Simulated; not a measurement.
Species: Hg3+. Configuration: [Xe] 4f14 5d9. All-electron calculation, non-relativistic Kohn-Sham, LDA (Slater exchange, Perdew-Wang correlation), spin-unpolarised, spherical densities, point nucleus; relativity is left out, which matters for an element this heavy. Program: a radial shooting solver on a logarithmic mesh with Libxc functionals.

Unscreened Slater integrals over Kohn-Sham orbitals (eV). Empty in this configuration: 6s.

F0(5d,5d): 17.953
F2(5d,5d): 9.3832
F4(5d,5d): 6.2516
F0(5d,5p): 19.906
F2(5d,5p): 10.168
G1(5d,5p): 12.623
G3(5d,5p): 7.8369
F0(5d,5s): 20.436
G2(5d,5s): 9.2794
F0(5d,4f): 23.204
F2(5d,4f): 5.4307
F4(5d,4f): 2.5189
G1(5d,4f): 1.6273
G3(5d,4f): 1.6035
G5(5d,4f): 1.3035
F0(5d,6s): 11.954
G2(5d,6s): 2.0429
F0(5p,5p): 22.758
F2(5p,5p): 12.278
F0(5p,5s): 23.597
G1(5p,5s): 16.329
F0(5p,4f): 28.331
F2(5p,4f): 8.2747
G2(5p,4f): 2.7495
G4(5p,4f): 2.4230
F0(5p,6s): 12.381
G1(5p,6s): 0.88616
F0(5s,5s): 24.554
F0(5s,4f): 30.153
G3(5s,4f): 3.0740
F0(5s,6s): 12.491
G0(5s,6s): 0.58134
F0(4f,4f): 52.696
F2(4f,4f): 26.439
F4(4f,4f): 16.896
F6(4f,4f): 12.248
F0(4f,6s): 13.216
G3(4f,6s): 0.35090
F0(6s,6s): 10.058

Derived for the open shells (J is the average intra-shell exchange parameter used in DFT+U). 5d: Racah B = F2/49 - 5 F4/441 = 0.1206 eV, C = 35 F4/441 = 0.4962 eV, C/B = 4.11, F4/F2 = 0.666, J = (F2 + F4)/14 = 1.117 eV.

The calculation behind this needed 0.12 s on one thread of Arm Neoverse V2. The host was shared, so the time is rough.
